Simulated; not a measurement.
Dispersion coefficients C6 (hartree bohr^6) between ground-configuration atoms and ions, from the Casimir-Polder integral (3/pi) of alpha_A(iw) alpha_B(iw). Calculated with a radial shooting solver on a logarithmic mesh with Libxc functionals: scalar-relativistic Kohn-Sham, exchange-only LDA, spin-polarised, spherical densities, finite nucleus; open shells are filled with parallel spins first (spin-orbit coupling, left out, can overturn this in heavy ions); Fermi nuclear charge, rms radius of each element as measured or else 0.836 A^(1/3) + 0.57 fm. Response by self-consistent Sternheimer equations with the Hartree and adiabatic exchange-only LDA kernel, the relativistic mass of each level held fixed and spin-orbit coupling left out. For heavy and open-shell atoms this level of theory can miss by tens of per cent.

C6,Co,Pa+,Pm3+,Rf2+,Cm3+,Sg,Fr,Tc
Co,460.1,,,,,,,
Pa+,731.1,1164,,,,,,
Pm3+,104.3,170.2,39.85,,,,,
Rf2+,317.7,509.3,91.06,243.4,,,,
Cm3+,130.4,213.0,49.89,113.9,62.54,,,
Sg,631.0,1006,158.8,455.6,198.4,882.1,,
Fr,1480,2354,273.4,918.0,343.8,1948,6017,
Tc,703.4,1118,154.8,477.3,193.7,958.0,2368,1085

Static polarisabilities (bohr^3): Co ([Ar] 3d7 4s2) 54.37, Pa+ ([Rn] 5f2 7s2) 86.75, Pm3+ ([Xe] 4f4) 6.800, Rf2+ ([Rn] 5f14 7s2) 28.02, Cm3+ ([Rn] 5f7) 8.649, Sg ([Rn] 5f14 6d4 7s2) 67.46, Fr ([Rn] 7s1) 352.1, Tc ([Kr] 4d5 5s2) 96.02. The combination rule 2 Ca Cb / ((alpha_b/alpha_a) Ca + (alpha_a/alpha_b) Cb) gives 458.9 for Tc-Rf2+, against 477.3 from the integral.

Timing: 8 timed runs behind this needed 0.75 to 2.3 s of wall time each (median 1.9 s), on one thread (processor not recorded).
